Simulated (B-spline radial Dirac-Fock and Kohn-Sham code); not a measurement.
Magnetic form factor of the 5f shell of No⁺

System: No⁺, configuration 1s2 2s2 2p6 3s2 3p6 3d10 4s2 4p6 4d10 4f14 5s2 5p6 5d10 5f13 6s2 6p6 7s2 (an excited configuration).

The run's input, task.json:

```json
{"items": [{
  "Z": 102,
  "q": 1,
  "cfg": [[1, 0, 2], [2, 0, 2], [2, 1, 6], [3, 0, 2], [3, 1, 6], [3, 2, 10], [4, 0, 2], [4, 1, 6], [4, 2, 10], [4, 3, 14], [5, 0, 2], [5, 1, 6], [5, 2, 10], [5, 3, 13], [6, 0, 2], [6, 1, 6], [7, 0, 2]],
  "A": 259,
  "rrms": 5.8989,
  "do": ["scatter"],
  "s": [0.0, 0.05, 0.1, 0.15, 0.2, 0.25, 0.3, 0.35, 0.4, 0.45, 0.5, 0.6, 0.7, 0.8, 0.9, 1.0, 1.1, 1.2, 1.4, 1.6, 1.8, 2.0, 2.5, 3.0, 3.5, 4.0, 5.0, 6.0],
  "pz": [0, 0.1, 0.2, 0.3, 0.4, 0.5, 0.6, 0.8, 1.0, 1.2, 1.4, 1.6, 1.8, 2.0, 2.5, 3.0, 4.0, 5.0, 7.0, 10.0, 15.0, 20.0, 30.0, 40.0, 60.0, 100.0],
  "hv_scatter": [1000, 2000, 5000, 8047.8, 10000, 17479.3, 20000, 500000]
}]}
```

Run with: `python xray_run.py task.json out`

Level of theory: configuration-average Dirac-Fock orbitals; a radial finite-basis atomic code. ⟨j_K⟩ is the integral of the 5f radial density with the spherical Bessel function j_K(4πsr), s = sin θ/λ.

Hund's rules give S = 1/2, L = 3, J = 7/2 for 5f13, so g = 1.143, and the dipole approximation is F = ⟨j0⟩ + C₂⟨j2⟩ with C₂ = (2 − g)/g = 0.750.

```
s (Å⁻¹)     ⟨j0⟩     ⟨j2⟩    ⟨j4⟩    ⟨j6⟩  F (dipole)
      0   1.0000   0.0000  0.0000  0.0000      1.0000
   0.05   0.9780   0.0088  0.0000  0.0000      0.9846
    0.1   0.9154   0.0331  0.0006  0.0000      0.9402
   0.15   0.8213   0.0679  0.0025  0.0001      0.8722
    0.2   0.7077   0.1069  0.0069  0.0004      0.7879
   0.25   0.5866   0.1442  0.0142  0.0011      0.6947
    0.3   0.4679   0.1754  0.0242  0.0026      0.5995
   0.35   0.3588   0.1980  0.0362  0.0050      0.5073
    0.4   0.2633   0.2112  0.0493  0.0085      0.4217
   0.45   0.1833   0.2156  0.0626  0.0129      0.3450
    0.5   0.1191   0.2121  0.0750  0.0181      0.2781
    0.6   0.0329   0.1878  0.0950  0.0300      0.1737
    0.7  -0.0090   0.1509  0.1064  0.0422      0.1041
    0.8  -0.0219   0.1111  0.1089  0.0530      0.0615
    0.9  -0.0185   0.0749  0.1040  0.0612      0.0377
      1  -0.0079   0.0454  0.0938  0.0661      0.0261
    1.1   0.0042   0.0236  0.0805  0.0679      0.0219
    1.2   0.0147   0.0089  0.0660  0.0668      0.0214
    1.4   0.0268  -0.0037  0.0387  0.0581      0.0240
    1.6   0.0278  -0.0031  0.0183  0.0450      0.0255
```

Radial moments of the shell: ⟨r²⟩ = 1.211, ⟨r⁴⟩ = 2.977, ⟨r⁶⟩ = 14.27 in powers of bohr.

Values without a named source are computed, but for edge energies of neutral atoms, which are taken from tables.
